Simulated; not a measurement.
The numbers below are computed, except where a source is named.
Species: the uranium ion U+. Configuration: [Rn] 5f3 7s1 6f1 (not the ground configuration).

Level of theory: scalar-relativistic Kohn-Sham, exchange-only LDA, spin-polarised, spherical densities, point nucleus; open shells are filled with parallel spins first (spin-orbit coupling, left out, can overturn this in heavy ions) (a radial shooting solver on a logarithmic mesh with Libxc functionals).

Energy parts (eV):
part                   energy
total              -760692.67
kinetic             895830.22
electron-nucleus  -1926534.90
Hartree             282201.94
exchange            -12189.93

Orbitals (lengths in bohr, moments of r in powers of bohr; r(max) is where P^2 peaks):
| orbital | occ. | eigenvalue (eV) | <r> | r(max) |
|---|---|---|---|---|
| 1s up | 1 | -116032.3 | 0.01364 | 0.008119 |
| 1s down | 1 | -116032.3 | 0.01364 | 0.008119 |
| 2s up | 1 | -21703.11 | 0.05730 | 0.04829 |
| 2s down | 1 | -21703.09 | 0.05730 | 0.04829 |
| 2p up | 3 | -18026.73 | 0.05341 | 0.04128 |
| 2p down | 3 | -18026.72 | 0.05341 | 0.04128 |
| 3s up | 1 | -5485.887 | 0.1479 | 0.1367 |
| 3s down | 1 | -5485.624 | 0.1479 | 0.1367 |
| 3p up | 3 | -4466.061 | 0.1522 | 0.1395 |
| 3p down | 3 | -4465.790 | 0.1522 | 0.1395 |
| 3d up | 5 | -3583.122 | 0.1384 | 0.1140 |
| 3d down | 5 | -3582.905 | 0.1384 | 0.1140 |
| 4s up | 1 | -1403.763 | 0.3203 | 0.3044 |
| 4s down | 1 | -1403.557 | 0.3203 | 0.3044 |
| 4p up | 3 | -1070.777 | 0.3452 | 0.3256 |
| 4p down | 3 | -1070.586 | 0.3452 | 0.3256 |
| 4d up | 5 | -736.5549 | 0.3583 | 0.3286 |
| 4d down | 5 | -736.3458 | 0.3582 | 0.3286 |
| 4f up | 7 | -382.0504 | 0.3548 | 0.2852 |
| 4f down | 7 | -381.7576 | 0.3547 | 0.2852 |
| 5s up | 1 | -319.9263 | 0.6670 | 0.6327 |
| 5s down | 1 | -318.9133 | 0.6661 | 0.6322 |
| 5p up | 3 | -216.8992 | 0.7521 | 0.7039 |
| 5p down | 3 | -215.5715 | 0.7507 | 0.7031 |
| 5d up | 5 | -108.9718 | 0.8851 | 0.7978 |
| 5d down | 5 | -107.2874 | 0.8829 | 0.7960 |
| 5f up | 3 | -13.6074 | 1.448 | 1.065 |
| 5f down | 0 | -11.6503 | 1.449 | 1.062 |
| 6s up | 1 | -58.3949 | 1.466 | 1.346 |
| 6s down | 1 | -56.4156 | 1.469 | 1.347 |
| 6p up | 3 | -33.4666 | 1.802 | 1.607 |
| 6p down | 3 | -31.6810 | 1.804 | 1.612 |
| 6f up | 1 | -2.3814 | 8.004 | 7.046 |
| 6f down | 0 | -0.9261 | 14.91 | 13.06 |
| 7s up | 1 | -12.1864 | 3.552 | 3.206 |
| 7s down | 0 | -9.9656 | 3.510 | 3.160 |

The highest occupied level is 6f up at -2.381 eV. The configuration is held as typed, so some empty levels lie below it. Summed over all electrons, <r^2> = 139.6 bohr^2, which gives a Langevin (diamagnetic) susceptibility term of -111 x 10^-6 cm^3/mol. The density falls to 0.001 e/bohr^3 at r = 4.71 bohr.

Cost: the run behind this took 0.41 s of wall time on one thread (processor not recorded).
